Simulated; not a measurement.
`CS[SiH2][GeH3]` and `CO[SiH2][GeH3]` differ in one element.

PBE0-D4/def2-TZVP geometries, multiplicity 1. Each molecule was computed in one conformer, which needn't be the lowest.

Scalar relativity is left out up to krypton.

```json
{"property": "HOMO–LUMO gap (PBE/def2-TZVPP) / eV", "`CS[SiH2][GeH3]`": "4.66"}
{"property": "size of the dipole moment (B3LYP/def2-TZVPP) / D", "`CS[SiH2][GeH3]`": "1.25"}
{"property": "HOMO–LUMO gap (PBE0/def2-TZVPP) / eV", "`CS[SiH2][GeH3]`": "6.64"}
{"property": "HOMO energy (PBE0/def2-TZVPP) / eV", "`CS[SiH2][GeH3]`": "-6.82"}
{"property": "size of the dipole moment (PBE/def2-TZVPP) / D", "`CS[SiH2][GeH3]`": "1.26"}
{"property": "HOMO energy (PBE/def2-TZVPP) / eV", "`CS[SiH2][GeH3]`": "-5.68"}
```

**Question.** What does the change do to each property? (Estimate.)

**Answer.** Computed: 
| property | `CO[SiH2][GeH3]` | shift |
| --- | --- | --- |
| HOMO–LUMO gap (PBE/def2-TZVPP) / eV | 5.35 | 0.69 |
| size of the dipole moment (B3LYP/def2-TZVPP) / D | 1.05 | -0.20 |
| HOMO–LUMO gap (PBE0/def2-TZVPP) / eV | 7.46 | 0.82 |
| HOMO energy (PBE0/def2-TZVPP) / eV | -7.62 | -0.80 |
| size of the dipole moment (PBE/def2-TZVPP) / D | 1.01 | -0.25 |
| HOMO energy (PBE/def2-TZVPP) / eV | -6.36 | -0.68 |

Dipoles are sizes alone; their direction can turn.

B3LYP here is the variant with VWN-RPA as its local correlation; programs differ in this.

Positive LUMOs are unbound, so they and the gaps depend on the basis.

Wall times of runs on species here (12 atoms): PBE0-D4/def2-TZVPP single point (2 runs), 2.3 to 3.7 s each; PBE0-D4/def2-TZVP relaxation (2 runs), 19 to 44 s each; PBE0-D4/def2-TZVP vibrational analysis (2 runs), 1.7 to 2.8 min each. They ran on 4 threads of Arm Neoverse V1 or Intel Xeon 6975P-C. The hosts were shared with other jobs. The program was a development build.
